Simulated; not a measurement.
Bond length: PBE against PBE0 for 6 species with C–H bonds (Å; each level at its own relaxed geometries; where no basis is named, def2-TZVP; DFT functionals carry a dispersion term only where D3 is named).

```
species                                               quantity    PBE   PBE0  PBE − PBE0
-----------------------------------------------  -------------  -----  -----  ----------
CH4Cl2Si, C[SiH](Cl)Cl (Cs), singlet             mean C–H bond  1.099  1.092      +0.007
C2H8Al2 (SMILES [CH3][AlH][CH2][AlH2]), singlet  mean C–H bond  1.103  1.096      +0.007
C2H9FSi2 (SMILES CC[SiH2][SiH2]F), singlet       mean C–H bond  1.101  1.094      +0.007
C3H4Si, C#C[SiH]=C (Cs), singlet                 mean C–H bond  1.084  1.078      +0.007
C2H5AlO (SMILES C=[CH][AlH][OH]), singlet        mean C–H bond  1.097  1.089      +0.008
C2H10OSi2 (SMILES COC[SiH2][SiH3]), singlet      mean C–H bond  1.106  1.098      +0.008
```

Over these rows PBE lies above PBE0 in 6 and below it in 0. Mean signed difference +0.007 Å (median +0.007), mean absolute 0.007 Å. Range: +0.007 (CH4Cl2Si, C[SiH](Cl)Cl (Cs), singlet) to +0.008 (C2H5AlO (SMILES C=[CH][AlH][OH]), singlet); nearest: CH4Cl2Si, C[SiH](Cl)Cl (Cs), singlet; C2H8Al2 (SMILES [CH3][AlH][CH2][AlH2]), singlet; C2H9FSi2 (SMILES CC[SiH2][SiH2]F), singlet; C3H4Si, C#C[SiH]=C (Cs), singlet.

PBE0 is itself an approximate functional, so these are differences between two approximations. How the rows were picked: each rests on the lowest structure that PBE0 found for a species, here main-group singlets alone whose bonds of this kind lie within 0.06 Å of each other, and only if it has the bonds drawn (isomer and cluster sets apart). 6 such values of this class stand on points that pass the checks (modes over 15 cm⁻¹, clear bonding, no singlet with degenerate open orbitals and, where defined, T1 under 0.022 for singlets or 0.03 for open shells and <S²> within 0.1 of the pure value); species with a large T1 in CCSD(T) are not taken. For 6 of them PBE reaches like points (same bonds, angles within 12°, torsions within 30°, angle sums at three-coordinate atoms within 8°) that pass too. All of them are shown. Differences are taken before rounding.

C2H5AlO (SMILES C=[CH][AlH][OH]), singlet: The multiplicity was held at 1; other spin states were not compared, and one may lie lower.
